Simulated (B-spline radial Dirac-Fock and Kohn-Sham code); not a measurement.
# X-ray scattering factor of Cm⁴⁸⁺

System: curium as Cm⁴⁸⁺ in the configuration 1s2 2s2 2p6 3s2 3p6 3d10 4s2 4p6 4d10 4f2.

Calculated with a radial finite-basis atomic code, using configuration-average Dirac-Fock orbitals. f₀ is the Fourier transform of the spherical electron density, S the Waller-Hartree incoherent function, and s = sin θ/λ. The electron scattering factor follows from the Mott-Bethe formula f_e = 0.023934 Å⁻¹·(Z − f₀)/s².

| s (Å⁻¹) | f₀ | S | f_e (Å) |
| --- | --- | --- | --- |
| 0 | 48.000 | 0.000 | – |
| 0.07 | 47.912 | 0.069 | 234.883 |
| 0.09 | 47.855 | 0.114 | 142.258 |
| 0.11 | 47.784 | 0.170 | 95.372 |
| 0.14 | 47.651 | 0.274 | 59.040 |
| 0.18 | 47.426 | 0.451 | 35.882 |
| 0.22 | 47.146 | 0.669 | 24.159 |
| 0.27 | 46.722 | 0.996 | 16.178 |
| 0.33 | 46.111 | 1.465 | 10.965 |
| 0.41 | 45.132 | 2.206 | 7.243 |
| 0.51 | 43.674 | 3.285 | 4.815 |
| 0.64 | 41.461 | 4.875 | 3.187 |
| 0.79 | 38.594 | 6.859 | 2.202 |
| 0.98 | 34.735 | 9.426 | 1.527 |
| 1.22 | 29.949 | 12.544 | 1.062 |
| 1.51 | 24.893 | 15.990 | 0.746 |
| 1.87 | 20.196 | 19.802 | 0.519 |
| 2.32 | 16.515 | 23.922 | 0.353 |
| 2.88 | 13.783 | 28.009 | 0.237 |
| 3.58 | 11.146 | 31.709 | 0.158 |
| 4.44 | 8.338 | 34.943 | 0.106 |
| 5.5 | 6.092 | 37.853 | 0.071 |
| 6.83 | 4.810 | 40.480 | 0.047 |

f₀ starts at the number of electrons, 48, and has fallen to half at s ≈ 1.58 Å⁻¹. The sum of ⟨r²⟩ over the electrons is 2.428 bohr². For an ion f_e diverges as s goes to zero, because of the net charge.
